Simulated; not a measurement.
`C[O][GaH][SH]` + H–F → `[F][GaH][SH]` + CH₃OH  (ligand exchange at a Ga–O bond)

Computed with an electronic-structure code on PBE0-D4/def2-TZVP structures; ΔE is electronic, products minus reactants. CCSD(T)/CBS is the MP2 limit (def2-TZVPP, def2-QZVPP) plus CCSD(T) − MP2 in def2-TZVPP, frozen cores. This one scheme is used for every species. Functionals use def2-TZVPP. B3LYP here is the variant with VWN-RPA as its local correlation; programs differ in this. For Ga outer-core shells are correlated without core-valence functions, which leaves a few kJ/mol of doubt a bond. Scalar relativity is left out up to krypton. Each species was taken in one conformer, which may not be the lowest.

| level | ΔE (kcal/mol) | difference from CCSD(T)/CBS |
| --- | --- | --- |
| LDA (SPW92) | -6.5 | -0.2 |
| PBE0-D4 | -7.9 | -1.6 |
| BHLYP-D4 | -8.6 | -2.3 |
| B2PLYP | -8.9 | -2.6 |
| PBE | -9.2 | -2.9 |
| revPBE | -10.2 | -3.9 |
| r2SCAN | -9.0 | -2.7 |
| B3LYP | -10.4 | -4.1 |
| r2SCAN0 | -8.9 | -2.6 |
| BHLYP | -10.6 | -4.3 |
| HF/def2-SVP | -12.8 | -6.5 |
| MP2/def2-SVP | -9.0 | -2.7 |
| MP2/def2-TZVPP | -6.0 | 0.3 |
| SCS-MP2/def2-TZVPP | -7.3 | -1.0 |
| CCSD/def2-TZVPP | -7.5 | -1.2 |
| CCSD/CBS(def2) | -7.1 | -0.8 |
| CCSD(T)/CBS | -6.3 | 0 |

Problem. What do rigid-rotor, harmonic-oscillator terms from PBE0-D4/def2-TZVP frequencies (298.15 K, 1 bar) make of the CCSD(T)/CBS value? (An estimate is asked.)

Solution. Computed: ΔZPE = +1.4 kcal/mol, ΔH = -5.7 kcal/mol, ΔS = 16 J/(mol·K), ΔG = -6.8 kcal/mol.

Largest T1 diagnostic among the species: 0.014.

In def2-TZVPP, CCSD(T) changes the Hartree–Fock value by +5.2 kcal/mol (the triples alone add +0.8 kcal/mol) and MP2 changes it by +5.9 kcal/mol. Leaving LDA and LC-ωPBE aside and taking each functional with its dispersion term where it has one, the values, not all of them listed here, spread over 2.3 kcal/mol, from B97M-V to revPBE-D4. LDA lies +2.7 kcal/mol from PBE without D4.

CCSD(T)/CBS has its own doubt, a few kJ/mol and more with outer-core shells, so smaller differences from it don't rank the levels.

Wall-clock times of runs on species here (2 to 9 atoms): revPBE-D4/def2-TZVPP single point (4 runs), 0.15 to 2 s each; CCSD(T)/def2-SVP single point (4 runs), 0.15 to 5.5 s each; BHLYP-D4/def2-TZVPP single point (4 runs), 0.2 to 3.3 s each; PBE0-D4/def2-TZVP relaxation (4 runs), 0.76 to 83 s each; CCSD(T)/def2-TZVPP single point (4 runs), 0.25 s to 2.1 min each; PBE0-D4/def2-TZVP vibrational analysis (4 runs), 1.2 s to 2.3 min each. They ran on 2 to 4 threads (processor not recorded). The program was a development build.
